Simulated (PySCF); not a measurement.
## Computed properties of C2H5FOSi2, SMILES F[Si@@H]1OC=C[SiH2]1

C2H5FOSi2, SMILES F[Si@@H]1OC=C[SiH2]1. Geometry: TPSSh-D3(BJ)/def2-SVP. The structure was generated by enumeration; whether it is a known compound was not checked. The values are those of a single conformer. All values are computed for the isolated molecule unless a solvent is named; none is compared with measurement here.

**Structure.** All 27 harmonic modes at TPSSh-D3(BJ)/def2-SVP (PySCF) are real, so it is a minimum. With heavy atoms numbered as in [F:1][Si@@H:2]1[O:3][CH:4]=[CH:5][SiH2:6]1, the shortest bond between them is C4–C5 at 1.353 Å and the longest Si2–Si6 at 2.339 Å.

**Vibrations.** The strongest infrared lines (harmonic, unscaled, degenerate partners summed) lie at 911 cm⁻¹ (212 km/mol, Si 43 %, F 35 %, H 19 %), 1609 cm⁻¹ (183 km/mol, C 90 %, H 9 %), 2307 cm⁻¹ (134 km/mol, H 97 %). The softest mode is at 95 cm⁻¹ and the zero-point energy is 42.0 kcal/mol.

**Electronic structure.** B3LYP/def2-TZVP (PySCF) places the frontier levels at -7.02 and -1.06 eV, a gap of 5.96 eV, and gives a dipole moment of 1.70 D and a mean polarisability of 74.6 bohr³. PBE/def2-TZVP (PySCF) at the same geometry gives -6.09 and -1.80 eV, so its gap is 1.67 eV narrower. An orbital gap is neither the optical nor the fundamental gap.

**Excitations.** TDA-ωB97X/def2-SVPD (PySCF) has S1 at 5.83 eV (213 nm, f = 0.101, bright); the most intense of the 10 singlets computed lies at 5.83 eV (f = 0.10). T1 (TDA) is at 3.99 eV, 1.84 eV under S1. TDA-PBE/def2-SVPD (PySCF) puts S1 at 4.78 eV. No vertical singlet excitation falls in the visible range (under 3.1 eV).

**NMR.** GIAO shifts at B3LYP/pcSseg-1 (PySCF) (non-relativistic, atoms alike by connectivity averaged): ¹³C from 97.4 to 175.8 ppm against TMS; ¹H from 4.1 to 7.4 ppm against TMS; ²⁹Si from -89.8 to 17.8 ppm against TMS; ¹⁹F at -175.7 ppm against CFCl3.

**Solvation.** SMD-B3LYP/def2-SVP (PySCF) gives 0.7 kcal/mol in water, -2.3 kcal/mol in ethanol, -2.2 kcal/mol in tetrahydrofuran (1 M in both phases, gas-phase geometry).
